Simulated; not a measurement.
Someone proposes this structure and relaxes it. HOSi (intended: SMILES O=[SiH]), positions of O1 and Si2 exchanged.

```xyz
3

O     -0.0082     0.4396     0.0007
Si     1.3332    -0.2508     0.0243
H     -1.3251    -0.1888    -0.0250
```
Charge 0, spin multiplicity 2.

Task: Describe the outcome of relaxing it with frozen-core MP2/def2-TZVP, unrestricted.

Result: After 29 energy evaluations the energy has fallen by 0.83 eV and it ends as separated OSi + H (closest contact O1···H3 3.6 Å). The end point (Cs): very flat minimum (lowest mode 8 cm⁻¹; its symmetry is not resolved).

Final geometry:
```xyz
3

O      0.6728     0.4011     0.0133
Si     2.1432    -0.0192     0.0398
H     -2.8161    -0.3819    -0.0531
```

Another start of this set ends 0.85 eV lower at this level (the intended structure, SMILES O=[SiH]; Cs). At the end point <S²> of the reference = 0.75. Which piece holds the spin is not read from the run. Distances between the pieces and their soft modes are only loosely converged. Bonds are judged by distance (1.2 times the sum of covalent radii, 1.32 for bridging hydrogen, 1.5 where pieces are held stiffly; atoms across a flat four-ring of two O, N, S or halogen bridges, and doubly bridged s-block atoms, are not joined).
